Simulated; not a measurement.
Task: Name a neutral molecule of C, Cl, S, Si and H with size of the dipole moment (B3LYP/def2-TZVPP) between 1.35 and 1.65 D and LUMO energy (PBE/def2-TZVPP) between -1.70 and -1.40 eV (PBE0-D4/def2-TZVP geometry).

Result: `C=CS[Si](Cl)(Cl)Cl` (1.50 D, -1.61 eV). Other molecules can fit too; these were computed, each in one conformer that needn't be the lowest.

B3LYP here is the variant with VWN-RPA as its local correlation; programs differ in this.

Wall-clock time of a run on this molecule: PBE0-D4/def2-TZVP relaxation, 39 s. It ran on one NVIDIA H100 GPU, with 2 threads of AMD EPYC 7R13. Shared host and GPU; development build.
